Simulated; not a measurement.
Polarisability of the einsteinium ion Es4+, [Rn] 5f9, at imaginary frequency. All-electron calculation, scalar-relativistic Kohn-Sham, LDA (Slater exchange, VWN5 correlation), spin-unpolarised, spherical densities, finite nucleus; Fermi nuclear charge, rms radius 5.85 fm (estimated from 0.836 A^(1/3) + 0.57 fm). Program: a radial shooting solver on a logarithmic mesh with Libxc functionals. Response by self-consistent Sternheimer equations with the Hartree and adiabatic LDA kernel, the relativistic mass of each level held fixed and spin-orbit coupling left out.

| w (hartree) | alpha1(iw) (bohr^3) |
|---|---|
| 0.00266 | 5.642 |
| 0.0143 | 5.641 |
| 0.0360 | 5.637 |
| 0.0697 | 5.623 |
| 0.118 | 5.588 |
| 0.186 | 5.512 |
| 0.280 | 5.363 |
| 0.413 | 5.098 |
| 0.605 | 4.665 |
| 0.892 | 4.014 |
| 1.35 | 3.133 |
| 2.12 | 2.119 |
| 3.59 | 1.174 |
| 6.94 | 0.4759 |
| 17.5 | 0.1102 |

Static values: alpha1 = 5.642 bohr^3 (0.8360 angstrom^3; uncoupled 11.51). C6 = 37.92, triple-dipole C9 = 148.4 atomic units. One-pole (London) frequency 4 C6 / (3 alpha1^2) = 1.588 hartree, against 1.857 for minus the highest occupied eigenvalue.

The run behind this took 0.9 s of wall time on one thread (processor not recorded).
